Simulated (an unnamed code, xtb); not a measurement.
Molecule: PbF, net charge 0, doublet state. SMILES: [F][Pb]

Atoms: Pb1, F2. Bonds: Pb1-F2.

Optimised bond lengths (Å) and angles (degrees) at several levels: GFN1-xTB with xtb; SVWN5/def2-TZVP with the unnamed code; MP2/def2-TZVP with the unnamed code.

| coordinate | GFN1-xTB | SVWN5/def2-TZVP | MP2/def2-TZVP |
|---|---|---|---|
| Pb1-F2 | [?] | 2.043 | 2.064 |

What belongs in the gaps?


- Pb1-F2, GFN1-xTB: 2.112
